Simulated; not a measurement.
Problem. These are the eigenvalues of the occupied orbitals of an atom or ion with whole-number occupations (eV). Method: scalar-relativistic Kohn-Sham, LDA (Slater exchange, VWN5 correlation), spin-polarised, spherical densities, finite nucleus; Fermi nuclear charge, rms radius of each element as measured or else 0.836 A^(1/3) + 0.57 fm; computed with a radial shooting solver on a logarithmic mesh with Libxc functionals.

1s down: -111210.5
1s up: -111210.5
2s up: -21744.45
2s down: -21743.82
2p up: -18441.80
2p down: -18441.26
3s up: -6463.526
3s down: -6453.259
3p up: -5539.118
3p down: -5528.445
3d up: -4710.204
3d down: -4701.760
4s up: -2545.844
4s down: -2531.603
4p up: -2228.082
4p down: -2214.759
4d up: -1906.913
4d down: -1893.758
4f up: -1581.532

Which element is it, and in what charge state? The configuration may be excited. Open shells, if any, are filled with parallel spins first.

Solution. Z = 90, thorium, charge +37: Th37+ in [Kr] 4d10 4f7. The list shows which subshells hold electrons but not how many an open one holds; the 1s level, -4086.9 hartree, gives Z - s = 90.4 by -(Z - s)^2/2, which with screening and relativity narrows Z to a few neighbours, and the depths of the outer levels then fix element, charge and occupations together.

Time and hardware: the run behind this needed 0.21 s (wall time) on one thread (processor not recorded).
